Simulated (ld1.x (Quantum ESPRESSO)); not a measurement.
**Building the PAW potential for plutonium (Pu) (PBE, fully relativistic).**

```json
{"Element": "plutonium (Pu)", "Generator": "ld1.x (Quantum ESPRESSO) 7.5", "Type": "PAW", "Functional": "PBE", "Relativity": "fully relativistic", "Frozen core": "[Xe] 4f14 5d10", "Valence charge": "16", "Reference configuration": "5f6 6s2 6p6 6d0 7s2 7p0", "Partial waves": "6s (bound): rcut 1.80, rcutus 2.35 bohr; 7s (bound): rcut 1.80, rcutus 2.35 bohr; 6p (bound): rcut 2.30, rcutus 2.45 bohr; 7p (bound, empty): rcut 2.30, rcutus 2.45 bohr; 6d (bound, empty): rcut 2.95, rcutus 3.55 bohr; 6d channel at 0.4 Ry: rcut 2.95, rcutus 3.55 bohr; 5f (bound): rcut 1.00, rcutus 1.15 bohr; 5f channel at 2.05 Ry: rcut 1.00, rcutus 1.15 bohr", "Local potential": "all-electron potential smoothed inside 3.45 bohr (lloc = -1)", "Core correction": "Bessel-smoothed model core inside 1.15 bohr", "Augmentation charge": "PSQ, inside the norm-conserving radii"}
```

Open shells are filled in proportion to 2j + 1 (rel_dist='average').

Results:

```
Configuration tests                       : test run stopped at test 3 of 7 (negative rho)
Density cutoff estimated by the generator : 562 Ry
```

The ghost test of this file was not conclusive.

Generation and tests took about 4.2 s on one core of a shared server CPU.
